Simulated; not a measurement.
MoCp(NO)2(CN) (C6H5MoN3O2), relaxed as a singlet with RKS PBE-D4/def2-SVP, starting from the GFN2-xTB geometry. Force threshold 0.03 eV/Å.

In the def2 sets Mo takes a core potential; there is no spin–orbit coupling. The restricted singlet is unstable towards broken spin symmetry in Hartree–Fock (as tested in another run); at PBE-D4/def2-SVP this wasn't settled.

Start:

```xyz
17

Mo   -0.146   -0.218   -0.716
C    -0.518   -0.418    1.577
C    -0.490    0.966    1.292
C     0.791    1.294    0.791
C     1.577    0.110    0.809
C     0.772   -0.943    1.292
H    -1.297   -0.930    2.135
H    -1.272    1.677    1.535
H     1.174    2.301    0.653
H     2.648    0.065    0.648
H     1.120   -1.934    1.564
N    -0.726   -1.738   -1.393
O    -1.034   -2.789   -1.813
N     0.688    0.093   -2.238
O     1.315    0.254   -3.216
C    -1.831    0.801   -1.336
N    -2.770    1.410   -1.584
```

Estimate the energy that the relaxation releases and the steps that it takes.

53.3 kJ/mol, in 7 steps; 18 s on 2 threads of AMD EPYC 7R13 on a shared host and a share (18 GiB) of an NVIDIA H100 80GB HBM3. No frequencies were taken in this run, so the end may be a saddle point.

Does the start keep its bonding and symmetry?

By distances, no bond broke or formed. The bond that changes most is Mo1–N12, from 1.76 to 1.84 Å (atoms count from 1). Point group Cs at the start, Cs at the end, both within 0.05 Å.

Predict the relaxed structure.


Cartesian coordinates in Å:
```
Mo -0.158 -0.213 -0.727
C -0.519 -0.412 1.622
C -0.491 0.986 1.329
C 0.805 1.317 0.828
C 1.592 0.113 0.816
C 0.775 -0.954 1.306
H -1.377 -0.969 2.019
H -1.334 1.679 1.432
H 1.138 2.313 0.512
H 2.640 0.031 0.499
H 1.084 -1.999 1.431
N -0.736 -1.846 -1.333
O -1.043 -2.944 -1.617
N 0.800 0.147 -2.251
O 1.520 0.382 -3.148
C -1.865 0.863 -1.248
N -2.830 1.506 -1.469
```
Bond lengths: 6 × C–Mo 2.08 to 2.40 Å; 5 × C–C 1.43 to 1.44 Å; 2 × Mo–N 1.84 Å; 2 × N–O 1.17 Å; 1 × C–N 1.18 Å; 5 × C–H 1.10 Å.
